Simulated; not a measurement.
Values are calculated unless marked as measured or tabulated.
Polarisability of neutral neptunium, [Rn] 5f4 6d1 7s2, at imaginary frequency. Level of theory: scalar-relativistic Kohn-Sham, LDA (Slater exchange, Perdew-Wang correlation), spin-unpolarised, spherical densities, finite nucleus; Fermi nuclear charge, rms radius 5.7436 fm (a radial shooting solver on a logarithmic mesh with Libxc functionals). Response by self-consistent Sternheimer equations with the Hartree and adiabatic LDA kernel, the relativistic mass of each level held fixed and spin-orbit coupling left out.

w (hartree)  alpha1(iw) (bohr^3)
0.00266                    143.5
0.0143                     140.9
0.0360                     129.9
0.0697                     109.4
0.118                      82.88
0.186                      56.56
0.280                      36.31
0.413                      22.95
0.605                      14.57
0.892                      9.191
1.35                       5.540
2.12                       3.045
3.59                       1.445
6.94                      0.5280
17.5                      0.1167

Static values: alpha1 = 143.6 bohr^3 (21.28 angstrom^3; uncoupled 290.9). Recommended static value: 151 bohr^3 (Schwerdtfeger and Nagle, 2023 table).

Beside tabulated values, note that spin-unpolarised runs miss the spin-polarisation part of the exchange energy of open shells.

Timing: the calculation behind this needed 1.4 s on one thread (processor not recorded).
